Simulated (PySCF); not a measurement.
How the electrostatic solvation energy scales with the dielectric constant

System: C₂H₆FNOSi (SMILES C=C[Si](N)(O)F), singlet, geometry from GFN2-xTB. Level: B3LYP/6-31G run with PySCF. Sums are taken with unrounded values, so a last digit can differ.

IEF-PCM at a fixed geometry gives E(solvent) - E(gas) = -10.06 kcal/mol in dichloromethane (ε = 8.93). Other solvents: toluene (ε = 2.3741), n-hexane (ε = 1.8819).

Problem. Estimate the other solvents by scaling with f(ε) = (ε - 1)/(2ε + 1) (Onsager, for a dipole).

Solution. f = 0.4205 for dichloromethane; each estimate is -10.06 × f(ε)/0.4205.
| solvent | f(ε) | estimate (kcal/mol) | IEF-PCM run (kcal/mol) |
|---|---|---|---|
| toluene | 0.2390 | -5.72 | -5.55 |
| n-hexane | 0.1851 | -4.43 | -4.27 |
The scaling leaves out higher multipoles, the cavity's shape and the solute's polarisation. Cavity and dispersion terms are in neither column.
